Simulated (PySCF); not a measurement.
Isomers of C5H7NSi, one GFN2-xTB conformer each. Single-point energies are computed at PBE0/pcSseg-1 (PySCF, gas phase, no added dispersion term), electronic only.

Task: Rank them by PBE0/pcSseg-1 energy, lowest first (kJ/mol).
A. `[SiH3]c1ccccn1`
B. `[CH:1]#[C:2][CH2:3][Si@H:4]([CH3:5])[C:6]#[N:7]` with C2–C3–Si4–C5 -60°

Result: A (0.0), B (124.0).

As drawn, the lower has an aromatic ring, which the higher lacks; the higher has a C≡N group and a C≡C bond, which the lower lacks. GFN2-xTB itself gives, in the same order: 0.0, 291.8. Both levels put the same isomer lowest.

Task: Which frontier levels, dipoles and rotational constants go with these structures?

Result: 
| SMILES | HOMO (eV, PBE0/pcSseg-1) | LUMO (eV) | dipole (D) | A, B, C (MHz) |
| --- | --- | --- | --- | --- |
| [SiH3]c1ccccn1 | -7.22 | -1.05 | 2.28 | 5622, 1552, 1234 |
| C#CC[Si@H](C)C#N | -7.89 | -0.38 | 3.44 | 4388, 1171, 985.5 |

Of two timed runs behind this (PBE0/pcSseg-1 NMR shielding; inputs of 14 atoms), the shorter took 24 s of wall time and the longer 48 s, on one thread of Arm Neoverse N1 (where recorded). Some hosts were shared, so the times are rough.
